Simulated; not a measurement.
Consider the redistribution: `Cl[SiH2]C#C[SiH2]Cl` + `F[CH2][Zn][F]` → `F[SiH2]C#C[SiH2]Cl` + `[F][Zn][CH2]Cl`.

Computed with an electronic-structure code on PBE0-D4/def2-TZVP structures; ΔE is electronic, products minus reactants. CCSD(T)/CBS adds triple-zeta CCSD(T) − MP2 to the extrapolated MP2 energy (def2 sets, frozen cores). DFT in def2-TZVPP. Scalar relativity is left out up to krypton. Each species was taken in one conformer, which may not be the lowest.

`Cl[SiH2]C#C[SiH2]Cl`:

Cartesian coordinates in Å:
```
Cl 2.264 2.551 -1.318
Si 1.160 2.104 0.347
C 0.292 0.526 0.082
C -0.293 -0.525 -0.083
Si -1.161 -2.103 -0.348
Cl -2.243 -2.564 1.328
H 0.170 3.180 0.561
H 2.074 1.974 1.501
H -0.172 -3.176 -0.582
H -2.091 -1.967 -1.488
```

`F[CH2][Zn][F]`:

Cartesian coordinates in Å:
```
F 0.552 1.074 -1.254
C -0.357 0.266 -0.578
Zn 0.483 -0.507 0.995
F 1.240 -1.203 2.412
H -1.220 0.880 -0.307
H -0.698 -0.511 -1.268
```

`F[SiH2]C#C[SiH2]Cl`:

Cartesian coordinates in Å:
```
F 0.211 1.486 -2.997
Si 1.102 1.395 -1.677
C 0.241 0.347 -0.460
C -0.307 -0.346 0.372
Si -1.149 -1.390 1.605
Cl 0.002 -1.486 3.296
H 1.265 2.757 -1.128
H 2.398 0.780 -2.030
H -2.452 -0.787 1.953
H -1.311 -2.756 1.065
```

`[F][Zn][CH2]Cl`:

```xyz
6

F    -2.126   -1.481    1.466
Zn   -0.820   -0.652    0.652
C     0.600    0.276   -0.261
Cl   -0.116    1.373   -1.483
H     1.267   -0.404   -0.788
H     1.195    0.889    0.414
```

| level | ΔE (kJ/mol) |
| --- | --- |
| PBE-D4 | -64.3 |
| B97M-V | -70.4 |
| HF/def2-TZVPP | -79.5 |
| CCSD/CBS(def2) | -82.3 |

(1) What does CCSD(T)/CBS give? (An estimate is asked.)

Largest T1 diagnostic among the species: 0.016.

Results:

(1) The program gave: -82.1 kJ/mol. The listed levels differ from it by 17.8, 11.7, 2.6, -0.2 kJ/mol.

At CCSD(T), def2-SVP lies +18.3 kJ/mol from the extrapolated value and def2-TZVPP +1.7 kJ/mol. From PBE to PBE0 (25 % exact exchange), in def2-TZVPP and without D4, ΔE moves by −4.2 kJ/mol. Leaving LDA and LC-ωPBE aside and taking each functional with its dispersion term where it has one, the values, not all of them listed here, spread over 13.8 kJ/mol, from B2PLYP to revPBE-D4.

CCSD(T)/CBS has its own doubt, a few kJ/mol, so smaller differences from it don't rank the levels.

Wall-clock times of runs on species here (6 to 10 atoms): LC-wPBE/def2-TZVPP single point (2 runs), 1.9 to 2.8 s each on 2 to 4 threads; PBE-D4/def2-TZVPP single point (4 runs), 1.8 to 3.8 s each on 2 to 4 threads; PBE0-D4/def2-TZVPP single point (4 runs), 2.2 to 5.5 s each on 2 to 4 threads; B97M-V/def2-TZVPP single point (4 runs), 6 to 12 s each on 2 to 4 threads; PBE0-D4/def2-TZVP relaxation (4 runs), 14 to 32 s each on 2 to 4 threads; CCSD(T)/def2-TZVPP single point (2 runs), 3.1 to 5.1 min each on 4 threads. They ran on Arm Neoverse V1 or Intel Xeon Platinum 8259CL (where recorded). Some hosts were shared with other jobs. The program was a development build.
